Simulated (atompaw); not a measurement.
Logarithmic derivatives: berkelium (Bk), PAW (atompaw)

berkelium (Bk), PAW, made with atompaw 4.2.0.5 (PBE, scalar-relativistic). Core [Xe] 4f14 5d10 5f8, reference 6s2 6p6 6d1 7s1.5 7p0 (charge +0.5). Waves: 6s (bound): rc 2.45 bohr; 7s (bound): rc 3.00 bohr; 6p (bound): rc 2.10 bohr; 7p (bound, empty): rc 3.00 bohr; 6d (bound): rc 3.00 bohr; 6d channel at 0.55 Ry: rc 2.55 bohr. Local part: ultrasoft scheme with l = 3 at 1 Ry, radius 2.50 bohr. Core correction: smooth core density matched at 1.70 bohr. Augmentation charge: sinc compensation charge, radius 2.70 bohr; PAW radius 3.00 bohr; waves and projectors: custom rrkj vanderbiltortho.

The phase is arctan(r·u′/u) with u = r·R(r), unwrapped; energies in Ry, scanned from -6 to 5 Ry. A pole is an energy at which the radial function vanishes at the test radius. The pseudo phase is shifted by a multiple of π to meet the all-electron one at the reference energy, and phase errors are pseudo minus all-electron; the curves can meet again beyond the range given. Levels narrower than the energy grid can be missing from the lists of poles.

```
channel  radius (bohr)  reference energy (Ry)  poles, all-electron  poles, pseudo  unbroken range about the reference energy with phases within 0.05 rad  phase error 1 Ry above the reference energy (rad)
      s           3.01                  -0.53          -4.47, 1.70    -4.47, 1.68                                                              below 3.9                                             -0.004
      p           3.01                  -0.24          -2.03, 3.53    -2.03, 4.27                                                              below 0.8                                             +0.046
      d           3.01                  -0.35                 0.49           0.49                                                        the whole range                                             -0.000
```

Phases in the s channel:

```json
{"E (Ry)": "-6.00", "all-electron": "1.417", "pseudo": "1.415"}
{"E (Ry)": "-5.76", "all-electron": "1.412", "pseudo": "1.410"}
{"E (Ry)": "-5.52", "all-electron": "1.407", "pseudo": "1.405"}
{"E (Ry)": "-5.28", "all-electron": "1.399", "pseudo": "1.397"}
{"E (Ry)": "-5.04", "all-electron": "1.390", "pseudo": "1.388"}
{"E (Ry)": "-4.80", "all-electron": "1.371", "pseudo": "1.369"}
{"E (Ry)": "-4.56", "all-electron": "1.201", "pseudo": "1.196"}
{"E (Ry)": "-4.32", "all-electron": "-1.712", "pseudo": "-1.714"}
{"E (Ry)": "-4.08", "all-electron": "-1.742", "pseudo": "-1.744"}
{"E (Ry)": "-3.84", "all-electron": "-1.756", "pseudo": "-1.758"}
{"E (Ry)": "-3.60", "all-electron": "-1.768", "pseudo": "-1.771"}
{"E (Ry)": "-3.36", "all-electron": "-1.781", "pseudo": "-1.783"}
{"E (Ry)": "-3.12", "all-electron": "-1.794", "pseudo": "-1.796"}
{"E (Ry)": "-2.88", "all-electron": "-1.809", "pseudo": "-1.811"}
{"E (Ry)": "-2.64", "all-electron": "-1.826", "pseudo": "-1.828"}
{"E (Ry)": "-2.40", "all-electron": "-1.847", "pseudo": "-1.849"}
{"E (Ry)": "-2.16", "all-electron": "-1.873", "pseudo": "-1.875"}
{"E (Ry)": "-1.92", "all-electron": "-1.905", "pseudo": "-1.908"}
{"E (Ry)": "-1.68", "all-electron": "-1.950", "pseudo": "-1.952"}
{"E (Ry)": "-1.44", "all-electron": "-2.012", "pseudo": "-2.014"}
{"E (Ry)": "-1.20", "all-electron": "-2.106", "pseudo": "-2.108"}
{"E (Ry)": "-0.96", "all-electron": "-2.264", "pseudo": "-2.265"}
{"E (Ry)": "-0.72", "all-electron": "-2.558", "pseudo": "-2.558"}
{"E (Ry)": "-0.48", "all-electron": "-3.107", "pseudo": "-3.107"}
{"E (Ry)": "-0.24", "all-electron": "-3.754", "pseudo": "-3.756"}
{"E (Ry)": "0.00", "all-electron": "-4.153", "pseudo": "-4.156"}
{"E (Ry)": "0.24", "all-electron": "-4.361", "pseudo": "-4.364"}
{"E (Ry)": "0.48", "all-electron": "-4.480", "pseudo": "-4.484"}
{"E (Ry)": "0.72", "all-electron": "-4.556", "pseudo": "-4.560"}
{"E (Ry)": "0.96", "all-electron": "-4.610", "pseudo": "-4.614"}
{"E (Ry)": "1.20", "all-electron": "-4.651", "pseudo": "-4.654"}
{"E (Ry)": "1.44", "all-electron": "-4.683", "pseudo": "-4.686"}
{"E (Ry)": "1.68", "all-electron": "-4.710", "pseudo": "-4.713"}
{"E (Ry)": "1.92", "all-electron": "-4.734", "pseudo": "-4.736"}
{"E (Ry)": "2.16", "all-electron": "-4.756", "pseudo": "-4.757"}
{"E (Ry)": "2.40", "all-electron": "-4.778", "pseudo": "-4.777"}
{"E (Ry)": "2.64", "all-electron": "-4.799", "pseudo": "-4.796"}
{"E (Ry)": "2.88", "all-electron": "-4.821", "pseudo": "-4.815"}
{"E (Ry)": "3.12", "all-electron": "-4.845", "pseudo": "-4.834"}
{"E (Ry)": "3.36", "all-electron": "-4.872", "pseudo": "-4.855"}
{"E (Ry)": "3.60", "all-electron": "-4.904", "pseudo": "-4.878"}
{"E (Ry)": "3.84", "all-electron": "-4.945", "pseudo": "-4.904"}
{"E (Ry)": "4.08", "all-electron": "-4.998", "pseudo": "-4.934"}
{"E (Ry)": "4.32", "all-electron": "-5.076", "pseudo": "-4.970"}
{"E (Ry)": "4.56", "all-electron": "-5.199", "pseudo": "-5.015"}
{"E (Ry)": "4.80", "all-electron": "-5.419", "pseudo": "-5.074"}
```

Timing: the atompaw run behind this took 23 s (wall time) on one thread (processor not recorded).
